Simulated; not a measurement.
Excited configurations of Db II: one electron is placed in a higher orbital outside [Rn] 5f14 6d2 7s1. The ground configuration is [Rn] 5f14 6d2 7s2. Method: scalar-relativistic Kohn-Sham, r2SCAN, spin-polarised, spherical densities, finite nucleus; open shells are filled with parallel spins first (spin-orbit coupling, left out, can overturn this in heavy ions); meta-GGA in the generalised Kohn-Sham scheme; Fermi nuclear charge, rms radius 5.96 fm (estimated from 0.836 A^(1/3) + 0.57 fm); computed with a radial shooting solver on a logarithmic mesh with Libxc functionals. Excitation = E - E(ground); binding = E(ion) - E, where the ion is the core of charge +2; n* = 2/sqrt(2 binding) in atomic units, and the quantum defect is n - n*.

outer orbital  excitation (eV)  binding (eV)     n*  quantum defect  eigenvalue (eV)  <r> (bohr)
6f                      12.032         3.587  3.895           2.105           -2.481       8.121
7p                       5.096        10.523  2.274           4.726           -8.107       3.855
7d                      10.537         5.083  3.272           3.728           -3.777       6.812
7f                      13.204         2.415  4.747           2.253           -1.814       14.16

The Delta-SCF ionisation energy is 15.619 eV (NIST Atomic Spectra Database: 14 eV, theoretical). Self-interaction in the functional shifts the binding energies and quantum defects, so they are the method's values and not measured ones. Open shells are spherical and high-spin; term and fine-structure splittings are not resolved. Spin-orbit splitting is averaged out at the scalar-relativistic level.

Timing: 6 timed runs behind this needed 0.42 to 0.48 s of wall time each (median 0.46 s), on one thread (processor not recorded).
